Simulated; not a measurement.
Results of a calculation; reference values are marked as such.
Q: Code: a radial shooting solver on a logarithmic mesh with Libxc functionals. Model: scalar-relativistic Kohn-Sham, LB94 model potential, spin-polarised, spherical densities, finite nucleus; open shells are filled with parallel spins first (spin-orbit coupling, left out, can overturn this in heavy ions); Fermi nuclear charge, rms radius of each element as measured or else 0.836 A^(1/3) + 0.57 fm. Response by self-consistent Sternheimer equations with the Hartree and adiabatic LDA kernel, the relativistic mass of each level held fixed and spin-orbit coupling left out. For heavy and open-shell atoms this level of theory can miss by tens of per cent. Rank Os, Ca2+, Se, Cm2+, Pb+, O+ (NIST ground configurations) by static dipole polarisability, largest first.

A: Os 42.37, Se 24.82, Pb+ 22.56, Cm2+ 12.20, Ca2+ 3.392, O+ 2.597 bohr^3.

Cost: 6 timed runs behind this took 0.45 to 3.9 s of wall time each (median 2.7 s), on one thread (processor not recorded).
